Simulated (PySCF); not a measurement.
CH6BBrClP.
Structure used (PBE0-D3(BJ)/def2-SVP), in Å, numbered top down from 1:
```xyz
11
CH6BBrClP angstrom
P      1.3999    0.1412    0.3391
B     -0.2892    0.4482   -0.6312
Br    -0.6831    2.3882   -0.2142
C     -1.4087   -0.5286   -0.0309
Cl    -0.7822   -2.2264    0.0284
H      2.3853    1.1114    0.0527
H      2.1092   -1.0674    0.1490
H      1.3237    0.2210    1.7492
H      0.0045    0.2835   -1.7983
H     -2.3092   -0.5408   -0.6607
H     -1.7138   -0.2745    0.9942
```

Computed with PBE0-D3(BJ)/def2-SVP geometry optimisation, gas phase in PySCF.

Take the most abundant isotopes and a rigid rotor. The values belong to one conformer with, in the numbering `[PH3+:1][B@H-:2]([Br:3])[CH2:4][Cl:5]`, P1–B2–C4–Cl5 -50°.

(1) What are A, B and C (cm⁻¹)?

(2) Classify the top.

(3) Is it planar, by Δ = Ic − Ia − Ib?

(4) Give the other two planar moments, Paa and Pbb, and the rms extents of the mass along the axes.

(5) List the rotational levels J(Ka,Kc) to J = 5 (MHz).

(6) Which types of transition are allowed, and where do some lines up to J = 4 fall?

Answers

(1) Ia = 161.28, Ib = 573.05, Ic = 711.81 u·Å²; 505379 MHz·u·Å²/I gives 3134, 881.9 and 710.0 MHz, that is A = 0.10453, B = 0.02942, C = 0.02368 cm⁻¹.

(2) An asymmetric top; Ray's κ = -0.858.

(3) Not planar: Δ = Ic − Ia − Ib = -22.52 u·Å². For a rigid frame Δ = −2 Σ m c², so Σ m c² = 11.26 u·Å² lies off the ab plane: 7.20 from hydrogen and 4.06 from heavier atoms. The atom farthest from that plane is 1.78 Å away.

(4) Paa = Σ m a² = (Ib + Ic − Ia)/2 = 561.80 and Pbb = Σ m b² = (Ia + Ic − Ib)/2 = 150.02 u·Å². With the mass M = 173.92 u, the rms extents √(P/M) along a, b and c are 1.80, 0.93, 0.25 Å.

(5) Above 0(0,0):
J = 1: 1(0,1) 1592, 1(1,1) 3844, 1(1,0) 4015
J = 2: 2(0,2) 4766, 2(1,2) 6855, 2(1,1) 7371, 2(2,1) 14126, 2(2,0) 14136
J = 3: 3(0,3) 9504, 3(1,3) 11367, 3(1,2) 12399, 3(2,2) 18902, 3(2,1) 18949, 3(3,1) 30596, 3(3,0) 30596
J = 4: 4(0,4) 15779, 4(1,4) 17373, 4(1,3) 19090, 4(2,3) 25262, 4(2,2) 25402, 4(3,2) 36981, 4(3,1) 36984, 4(4,1) 53329, 4(4,0) 53329
J = 5: 5(0,5) 23557, 5(1,5) 24865, 5(1,4) 27434, 5(2,4) 33201, 5(2,3) 33522, 5(3,3) 44970, 5(3,2) 44979, 5(4,2) 61309, 5(4,1) 61309, 5(5,1) 82328, 5(5,0) 82328

(6) The dipole components are |μa| = 1.13 D, |μb| = 3.72 D, |μc| = 0.99 D. Intensities carry the squares of the components, which stand as 0.09 : 1.00 : 0.07 (a : b : c). Some lines, for components of 0.1 D or more:

```csv
type,branch,"J(Ka,Kc)",MHz,lower level (cm⁻¹)
b,R,"2(0,2) ← 1(1,1)",923,0.128
c,Q,"4(1,4) ← 4(0,4)",1595,0.526
c,Q,"3(1,3) ← 3(0,3)",1863,0.317
b,R,"3(0,3) ← 2(1,2)",2649,0.229
b,Q,"3(1,2) ← 3(0,3)",2894,0.317
a,R,"2(1,1) ← 1(1,0)",3356,0.134
c,R,"1(1,0) ← 0(0,0)",4015,0.000
a,R,"3(1,3) ← 2(1,2)",4512,0.229
a,R,"3(0,3) ← 2(0,2)",4738,0.159
a,R,"3(2,2) ← 2(2,1)",4776,0.471
a,R,"3(2,1) ← 2(2,0)",4813,0.472
a,R,"4(1,4) ← 3(1,3)",6006,0.379
a,R,"4(0,4) ← 3(0,3)",6275,0.317
b,Q,"4(2,2) ← 4(1,3)",6312,0.637
a,R,"4(2,2) ← 3(2,1)",6453,0.632
b,Q,"3(2,1) ← 3(1,2)",6550,0.414
b,Q,"2(2,0) ← 2(1,1)",6765,0.246
b,R,"4(1,4) ← 3(0,3)",7869,0.317
c,R,"2(2,1) ← 1(1,1)",10283,0.128
c,Q,"3(3,1) ← 3(2,1)",11647,0.632
b,Q,"4(3,2) ← 4(2,3)",11719,0.843
c,R,"3(3,1) ← 2(2,1)",16470,0.471
b,R,"3(3,0) ← 2(2,1)",16470,0.471
b,R,"4(3,2) ← 3(2,1)",18032,0.632
c,R,"4(3,1) ← 3(2,1)",18035,0.632
c,R,"4(3,2) ← 3(2,2)",18080,0.631
b,R,"4(4,1) ← 3(3,0)",22732,1.021
```

No PBE0-D3(BJ)/def2-SVP frequencies stand behind this structure, so it isn't proved a minimum. Zero-point vibration and centrifugal distortion are left out. A rigid rotor knows nothing of internal rotation, which can split or shift real lines. Quadrupole hyperfine structure (11B, 35Cl, 79Br) is left out.

The run took 84 s on Arm Neoverse V2, one thread, no GPU, shared host, and the process peaked at 0.53 GiB of memory. This is the geometry optimisation.
